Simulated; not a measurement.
Au(CO)(SiH3) (CH₃AuOSi). Charge 0, multiplicity 1. Geometry PBE-D4/def2-SVP.

Cartesian coordinates in Å:
```
Au 0.1124 0.5604 -0.6793
C 0.3243 2.1739 -1.8789
O 0.4188 3.2028 -2.3748
Si -0.1653 -1.1796 0.9471
H 1.0804 -2.0209 1.0883
H -1.2926 -2.1159 0.5838
H -0.4779 -0.6206 2.3137
```

In the def2 sets Au takes a core potential; there is no spin–orbit coupling.

Q: Estimate the orbital energies around the gap (eV) with BLYP-D4/def2-TZVP, r2SCAN-D4/def2-TZVP, r2SCAN-D4/def2-TZVPD, PBE0-D4/def2-TZVP, ωB97X-V/def2-TZVP.

A: 
| orbital | BLYP-D4/def2-TZVP | r2SCAN-D4/def2-TZVP | r2SCAN-D4/def2-TZVPD | PBE0-D4/def2-TZVP | ωB97X-V/def2-TZVP |
| --- | --- | --- | --- | --- | --- |
| HOMO−5 | -7.85 | -8.32 | -8.31 | -9.57 | -11.99 |
| HOMO−4 | -7.81 | -8.29 | -8.28 | -9.56 | -11.98 |
| HOMO−3 | -7.79 | -8.22 | -8.22 | -9.26 | -11.63 |
| HOMO−2 | -7.68 | -8.08 | -8.08 | -8.99 | -11.34 |
| HOMO−1 | -7.63 | -8.03 | -8.03 | -8.97 | -11.31 |
| HOMO | -6.41 | -6.77 | -6.77 | -7.43 | -9.50 |
| LUMO | -3.21 | -3.18 | -3.22 | -2.42 | -0.32 |
| LUMO+1 | -3.21 | -3.17 | -3.22 | -2.41 | -0.32 |
| LUMO+2 | -0.58 | -0.29 | -0.38 | 0.16 | 2.02 |
| LUMO+3 | -0.33 | -0.03 | -0.11 | 0.42 | 2.28 |
| LUMO+4 | 0.12 | 0.49 | 0.37 | 0.88 | 2.52 |
| LUMO+5 | 0.77 | 1.40 | 0.65 | 1.37 | 2.96 |

Wall-clock times with 7 atoms in the input: BLYP-D4/def2-TZVP single point, 0.9 s; PBE0-D4/def2-TZVP single point, 0.95 s; r2SCAN-D4/def2-TZVP single point, 1.4 s; r2SCAN-D4/def2-TZVPD single point, 1.8 s; wB97X-V/def2-TZVP single point, 2.7 s. They ran on 4 threads of Intel Xeon Platinum 8488C. This isn't a like-for-like benchmark. The hosts were shared, so the times are rough. The program was a development build.
